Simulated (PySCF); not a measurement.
Members of one family of related compounds. Level of theory: PySCF 2.14.0, density-fitted response routines, TDDFT CAM-B3LYP/def2-SVPD, vertical, gas phase, core orbitals frozen in the response. Geometries: PBE0-D3(BJ)/def2-SVP; one conformer of each isolated species. Triplets are in the Tamm–Dancoff approximation. 'Strongest' means the level of largest summed f among the lowest 10 singlets; it needn't be the same kind of state in each.

Task: Rank by computed lowest singlet excitation energy, highest first.
A. `[SiH3]S[SiH2]OC=C`
B. `[SiH2](C(O)=O)OC=C`
C. `C=CO[SiH2]SC`
D. `C=CO[SiH2]C(C)=O`
E. `C=CO[SiH2]B(C)C`
F. `C=CO[SiH2]C(N)=O`
G. `C=CO[SiH2]C1CCC1`
H. `C=CC[SiH2]OC=C`

Result: G (6.53 eV), H (6.32 eV), A (6.02 eV), C (5.43 eV), B (5.06 eV), F (4.91 eV), E (4.55 eV), D (3.60 eV).

| SMILES | S1 (eV) | f (strongest) | f (S1) | α (au) | first f ≥ 0.01 (nm) | strongest (eV) | S1 mainly |
| --- | --- | --- | --- | --- | --- | --- | --- |
| C=CO[SiH2]C1CCC1 | 6.53 | 0.30 | 0.021 | 98.9 | 190 | 6.98 | H→L+1 (81%) |
| C=CC[SiH2]OC=C | 6.32 | 0.52 | 0.032 | 94.4 | 196 | 6.75 | H→L (69%) |
| C=CO[SiH2]S[SiH3] | 6.02 | 0.33 | 0.001 | 103.5 | 198 | 7.00 | H-1→L (80%) |
| C=CO[SiH2]SC | 5.43 | 0.30 | 0.001 | 88.6 | 196 | 7.00 | H→L (62%) |
| C=CO[SiH2]C(=O)O | 5.06 | 0.35 | 0.003 | 75.2 | 190 | 6.82 | H-1→L (84%) |
| C=CO[SiH2]C(N)=O | 4.91 | 0.17 | 0.002 | 78.7 | 190 | 7.37 | H-1→L (91%) |
| C=CO[SiH2]B(C)C | 4.55 | 0.17 | 0.004 | 94.0 | 195 | 6.82 | H→L (54%) |
| C=CO[SiH2]C(C)=O | 3.60 | 0.39 | 0.001 | 84.1 | 210 | 7.02 | H-1→L (94%) |

H and L stand for HOMO and LUMO.

- `C=CO[SiH2]C1CCC1`: Löwdin shares by element: HOMO carbon 64% or more, oxygen 23%; LUMO carbon 22% or more, silicon 20%, hydrogen 10% or more (atoms not listed hold the other 48%).
- `C=CC[SiH2]OC=C`: Löwdin shares by element: HOMO carbon 61% or more, oxygen 23% (atoms not listed hold the other 16%); LUMO carbon 45% or more, silicon 17% (atoms not listed hold the other 38%).
- `C=CO[SiH2]S[SiH3]`: Löwdin shares by element: HOMO carbon 62%, oxygen 22% (atoms not listed hold the other 16%); LUMO silicon 42%, sulfur 21%, hydrogen 8% or more (atoms not listed hold the other 30%).
- `C=CO[SiH2]SC`: Löwdin shares by element: HOMO sulfur 46%, carbon 27% or more, oxygen 9% (atoms not listed hold the other 19%); LUMO sulfur 36%, silicon 17%, carbon 13% or more, hydrogen 6% or more (atoms not listed hold the other 28%).
- `C=CO[SiH2]C(=O)O`: Löwdin shares by element: HOMO carbon 65% or more, oxygen 21% or more; LUMO oxygen 37% or more, carbon 35% or more, silicon 17%.
- `C=CO[SiH2]C(N)=O`: S1 has the pattern of n→π* at C=O.
- `C=CO[SiH2]B(C)C`: Löwdin shares by element: HOMO carbon 55% or more, oxygen 24%, silicon 4% (atoms not listed hold the other 18%); LUMO boron 41%, carbon 22% or more, silicon 16% (atoms not listed hold the other 22%).
- `C=CO[SiH2]C(C)=O`: S1 has the pattern of n→π* at C=O.

Timing: 8 timed runs behind this (TDDFT CAM-B3LYP/def2-SVPD; inputs of 13 to 20 atoms) took 76 s to 7.6 min of wall time each (median 3.5 min), on one thread of various Arm Neoverse and Intel Xeon processors. The hosts were shared with other jobs.
